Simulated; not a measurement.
Yb XII, 59 electrons, occupied as [Kr] 4d9 4f11 5s2 5p1 (not the ground configuration).

All-electron calculation, non-relativistic Kohn-Sham, PBE, spin-polarised, spherical densities, point nucleus; open shells are filled with parallel spins first (spin-orbit coupling, left out, can overturn this in heavy ions); relativity is left out, which matters for an element this heavy. Program: a radial shooting solver on a logarithmic mesh with Libxc functionals.

Energy parts (hartree):
| part | energy |
|---|---|
| total | -13351.0409 |
| kinetic | 13347.7566 |
| electron-nucleus | -31314.1393 |
| Hartree | 4886.7997 |
| exchange-correlation | -271.4579 |

Orbitals (lengths in bohr, moments of r in powers of bohr; <r^-3> diverges for s and p1/2; r(max) is where P^2 peaks; r(90%) holds 90 % of the orbital's charge):
| orbital | occ. | eigenvalue (hartree) | <r^-3> | r(90%) | <1/r> | r(max) |
|---|---|---|---|---|---|---|
| 1s up | 1 | -2094.131 | - | 0.0385 | 69.46 | 0.01436 |
| 1s down | 1 | -2094.126 | - | 0.0385 | 69.46 | 0.01436 |
| 2s up | 1 | -346.5660 | - | 0.141 | 16.24 | 0.07840 |
| 2s down | 1 | -346.5342 | - | 0.141 | 16.24 | 0.07839 |
| 2p up | 3 | -331.6515 | 11900 | 0.125 | 16.27 | 0.06093 |
| 2p down | 3 | -331.6259 | 11900 | 0.125 | 16.27 | 0.06092 |
| 3s up | 1 | -83.82985 | - | 0.342 | 6.201 | 0.2164 |
| 3s down | 1 | -83.73628 | - | 0.342 | 6.206 | 0.2163 |
| 3p up | 3 | -77.02049 | 2502 | 0.334 | 6.148 | 0.2043 |
| 3p down | 3 | -76.93287 | 2505 | 0.334 | 6.152 | 0.2042 |
| 3d up | 5 | -64.33926 | 436.7 | 0.306 | 6.063 | 0.1618 |
| 3d down | 5 | -64.26489 | 437.2 | 0.306 | 6.067 | 0.1617 |
| 4s up | 1 | -22.42554 | - | 0.746 | 2.682 | 0.4882 |
| 4s down | 1 | -22.24747 | - | 0.747 | 2.678 | 0.4883 |
| 4p up | 3 | -19.63820 | 572.5 | 0.767 | 2.592 | 0.4901 |
| 4p down | 3 | -19.46064 | 570.4 | 0.768 | 2.589 | 0.4903 |
| 4d up | 5 | -14.59347 | 86.58 | 0.817 | 2.403 | 0.4887 |
| 4d down | 4 | -14.41626 | 86.22 | 0.818 | 2.399 | 0.4890 |
| 5s up | 1 | -8.24391 | - | 1.57 | 1.194 | 1.060 |
| 5s down | 1 | -8.12122 | - | 1.57 | 1.187 | 1.063 |
| 4f up | 7 | -8.08899 | 16.69 | 0.963 | 2.036 | 0.4564 |
| 4f down | 4 | -7.91573 | 16.62 | 0.969 | 2.030 | 0.4572 |
| 5p up | 1 | -7.29126 | 124.0 | 1.66 | 1.122 | 1.114 |
| 5p down | 0 | -7.17518 | 122.1 | 1.67 | 1.115 | 1.118 |

The highest occupied level is 5p up at -198.41 eV. The spin density at the nucleus is -1.092 e/bohr^3 (1s -0.354, 2s -0.986, 3s -3.533, 4s 2.046, 5s 1.735). Spin moment in Bohr magnetons: 5.

Time and hardware: the run behind this took 0.16 s on one thread (processor not recorded).
